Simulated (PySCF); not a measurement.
Here is a job for PySCF.
```python
from pyscf import gto, scf, dft, tdscf

mol = gto.M(
    atom='''
B     0.000000    0.000000   -0.000000
H    -0.806220   -0.804461   -0.461031
H     0.149430   -0.212450    1.200930
H    -0.421580    1.142326   -0.164496
H     1.078369   -0.125416   -0.575403
''',
    basis='cc-pvdz',
    charge=-1,
    spin=0,
    verbose=4,
)

mf = dft.RKS(mol)
mf.xc = 'b3lyp'
mf.kernel()
td = mf.TDA()
td.nstates = 5
td.kernel()
td.analyze()
```

### Question
What does this run give for the nuclear repulsion energy, HOMO-LUMO gap, number of basis functions, HOMO energy, excitation energies found, total energy?

### Answer

| Quantity | Value |
|---|---|
| nuclear repulsion energy | 10.1961 Eh |
| HOMO-LUMO gap | 10.56 eV |
| number of basis functions | 34 |
| HOMO energy | -1.21 eV |
| excitation energies found | 9.52, 9.52, 9.52, 9.74, 9.74 eV |
| total energy | -27.2516 Eh |
